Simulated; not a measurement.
Input:

Input:
```yaml
crystal:
  periodic: [false, false, false]
  atoms:
    - {symbol: P, position_ang: [-0.08089472, -0.82832112, 0.55397471]}
    - {symbol: O, position_ang: [1.34078379, -0.57652600, -0.17891871]}
    - {symbol: O, position_ang: [-0.82531657, 0.53782520, -0.02398478]}
    - {symbol: H, position_ang: [1.32686332, 0.23029986, -0.70022465]}
    - {symbol: H, position_ang: [-1.72398053, 0.63270755, 0.28456622]}
basis:
  gaussian:
    orbitals: def2-TZVP
hamiltonian:
  xc: b3lyp
  dispersion: d3bj
magnetization: {spin_polarized: true, initial_magnetization: 1}
relax: {f_tol: 0.002, max_steps: 150}
```

Task: Predict the final energy.

Result: -493.11511 Eh (B3LYP-D3(BJ)/def2-TZVP). The basis has 111 functions.

It need not be the lowest isomer of its formula.
